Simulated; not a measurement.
Reactions of `[SiH3][SiH]1BC1`.

Computed with an electronic-structure code on PBE0-D4/def2-TZVP structures; ΔE is electronic, products minus reactants. CCSD(T)/CBS is the MP2 limit (def2-TZVPP, def2-QZVPP) plus CCSD(T) − MP2 in def2-TZVPP, frozen cores. This one scheme is used for every species. DFT in def2-TZVPP. For Br, Se outer-core shells are correlated without core-valence functions, which leaves a few kJ/mol of doubt a bond. Scalar relativity is left out up to krypton. One conformer a species, not always the lowest.

```tsv
reaction	ωB97M-V (kJ/mol)	ωB97X-V (kJ/mol)	B2PLYP (kJ/mol)
`[SiH3][SiH]1BC1` + `[OH][Al]([Cl])[Br]` → `[SiH3][O][Al]([Cl])[Br]` + `B1C[SiH2]1`	-98	-94	-101
`[SiH3][SiH]1BC1` + H₂ → `B1C[SiH2]1` + SiH₄	-14	-11	-17
`[SiH3][SiH]1BC1` + `F[SiH2]N[SiH3]` → `F[SiH2]N([SiH3])[SiH3]` + `B1C[SiH2]1`	-45	-39	-40
`[SiH3][SiH]1BC1` + `[OH][AlH][OH]` → `[OH][Al]([OH])[SiH3]` + `B1C[SiH2]1`	4	3	2
`[SiH3][SiH]1BC1` + `[NH2][AlH][SeH]` → `[SiH3][NH][AlH][SeH]` + `B1C[SiH2]1`	-46	-41	-44
`[SiH3][SiH]1BC1` + `O[SiH2][SiH2]O` → `O[SiH2][SiH2]O[SiH3]` + `B1C[SiH2]1`	-92	-88	-95
`[SiH3][SiH]1BC1` + `OC[SiH2]S` → `[SiH3]OC[SiH2]S` + `B1C[SiH2]1`	-79	-75	-81
```

Give the CCSD(T)/CBS values in the same order. (An estimate is asked.)

The program gave: -95, -8, -42, 4, -43, -90, -75 kJ/mol.

Largest T1 diagnostic: 0.014, for `[SiH3][SiH]1BC1`.

Wall times of runs on species here (2 to 13 atoms): PBE0-D4/def2-TZVPP single point (16 runs), 0.05 to 6 s each on 2 to 4 threads; PBE0-D4/def2-TZVP vibrational analysis (15 runs), 0.15 s to 4.9 min each on 2 to 4 threads, plus one NVIDIA H100 GPU for one of the runs. They ran on various AMD EPYC, Arm Neoverse and Intel Xeon processors (where recorded). Some hosts and some GPUs were shared, and the program was a development build.
